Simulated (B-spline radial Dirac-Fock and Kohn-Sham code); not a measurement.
## 6p1/2 photoionisation of Es⁷⁺ near threshold

System: Es⁷⁺, [Rn] 5f6. The computed 6p1/2 threshold is 135.8 eV; without correlation, outer thresholds are uncertain by 1 to 2 eV. With an open shell the threshold is an average over the terms of the final ion.

Calculated with a radial atomic solver, using the independent-particle Dirac-Slater model, thresholds from Dirac-Fock. Interchannel coupling and autoionising resonances are not included, so magnitudes near threshold are approximate.

```tsv
kinetic energy (eV)	σ (Mb)	β
1.5	0.270	1.80
1.9	0.267	1.79
2.3	0.265	1.78
2.9	0.261	1.76
3.7	0.257	1.75
4.6	0.252	1.73
5.7	0.246	1.71
7.2	0.238	1.69
9.0	0.229	1.66
11.2	0.219	1.63
14.0	0.208	1.59
17.5	0.197	1.55
21.9	0.184	1.49
27.4	0.166	1.42
34.2	0.144	1.34
42.8	0.125	1.25
53.5	0.104	1.14
66.9	0.0851	1.01
83.7	0.0675	0.86
104.7	0.0522	0.70
130.9	0.0396	0.52
163.6	0.0294	0.34
204.6	0.0216	0.18
255.8	0.0158	0.05
319.9	0.0116	-0.01
400.0	0.00867	0.05
```

The cross section shows no minimum in this range. It is largest at the lowest energy, 0.270 Mb. β ranges from -0.01 (at 319.9 eV) to 1.80.

Run: 12 s of CPU time on 1 thread of Neoverse-N1 (shared host), peak memory 0.44 GiB.
